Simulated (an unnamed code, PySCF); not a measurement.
Molecule: C4H5, charge -1, multiplicity 1. It need not be the lowest isomer of its formula. Whether it binds its extra electron was not tested at this geometry. 
Geometry from a B3LYP-D3(BJ)/def2-TZVP (unnamed code) optimisation:
```
C
C 1 1.3139
C 1 1.4617 2 72.12
H 3 1.0993 1 121.93 2 -102.83
H 3 1.0993 4 111.69 1 156.70
C 1 1.4825 2 146.68 3 -180.00
H 6 1.0988 1 110.81 2 0.00
H 6 1.1005 7 107.70 1 -122.99
H 6 1.1005 7 107.70 8 -114.03
```
Charge -1, spin multiplicity 1.

Total electronic energies in hartree. Valence correlation only, unless marked. Spin-orbit coupling is left out. No relativistic terms. CBS marks a two-point X^-3 extrapolation of the correlation energy; Hartree-Fock from the larger set. The bracket is a focal-point correction in the basis named.

```
level                                                                 program  energy (Eh)
-------------------------------------------------------------  --------------  -----------
HF/aug-cc-pVDZ                                                        unnamed   -154.24932
HF/def2-TZVPD                                                           PySCF   -154.28593
HF-D3(BJ)/def2-TZVPD                                            PySCF + dftd3   -154.33293
PBE-D3(BJ)/def2-TZVPD                                         unnamed + dftd3   -155.16452
PBE0/STO-3G                                                           unnamed   (withheld)
LC-wPBE-D4/def2-TZVPD                                         unnamed + dftd4   (withheld)
MP2/cc-pVDZ                                                           unnamed   -154.78032
RI-MP2/aug-cc-pVTZ                                                    unnamed   -154.96852
RI-MP2/CBS(aug-cc-pVTZ,aug-cc-pVQZ)+[CCSD(T)-MP2]/aug-cc-pVTZ         unnamed    -155.0979
```

Question: What belongs in the gaps?

Answer: 
- PBE0/STO-3G, energy (Eh): -153.09113
- LC-wPBE-D4/def2-TZVPD, energy (Eh): -155.26352
